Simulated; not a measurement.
Ionisation ladder of neon, from Ne to Ne9+. Each ion is in the ground configuration listed by NIST, and IE = E(next ion) - E(this ion), with E = 0 for the bare nucleus. All-electron calculation, scalar-relativistic Kohn-Sham, LDA (Slater exchange, Perdew-Wang correlation), spin-unpolarised, spherical densities, point nucleus. Program: a radial shooting solver on a logarithmic mesh with Libxc functionals.

species  configuration  E (hartree)  IE, Delta-SCF (eV)  -e(HOMO) (eV)  HOMO  <r> HOMO (bohr)  IE, NIST (eV)       kind  error (eV)
Ne                [Ne]   -128.37486              22.657         13.534    2p            0.981         21.565       exp.      +1.092
Ne+       [He] 2s2 2p5   -127.54224              43.409         32.437    2p            0.883         40.963       exp.      +2.446
Ne2+      [He] 2s2 2p4   -125.94699              67.533         54.944    2p            0.811         63.423       exp.      +4.109
Ne3+      [He] 2s2 2p3   -123.46521              94.699         80.634    2p            0.754         97.190  semi-emp.      -2.491
Ne4+      [He] 2s2 2p2   -119.98510              124.65         109.24    2p            0.707         126.25       exp.        -1.6
Ne5+      [He] 2s2 2p1   -115.40427              157.09         140.49    2p            0.667         157.93       exp.        -0.8
Ne6+          [He] 2s2   -109.63127              207.01         191.72    2s            0.710         207.27       exp.        -0.3
Ne7+          [He] 2s1   -102.02375              236.50         222.27    2s            0.689         239.10  semi-emp.        -2.6
Ne8+              [He]    -93.33241              1201.7         1130.1    1s            0.157         1195.8     theory        +5.9
Ne9+               1s1    -49.16900              1338.0         1273.1    1s            0.152         1362.2     theory       -24.2

Reference values: NIST Atomic Spectra Database (exp. = measured, semi-emp. = semi-empirical, theory = theoretical value adopted there). The ionisation energy per charge of the ion left behind rises most, in proportion, at Ne8+ ([He]), from 29.563 to 133.53 eV. Against the entries that are not theoretical the mean signed error is +1.5 % and the largest +6.5 %. Spin polarisation and multiplet splitting are left out, so open shells lie too high by an amount that depends on their filling.

Beside tabulated values, note that spin-unpolarised runs miss the spin-polarisation part of the exchange energy of open shells.

Time and hardware: 10 timed runs behind this needed 0.02 to 3.5 s of wall time each (median 0.04 s), on one thread (processor not recorded).
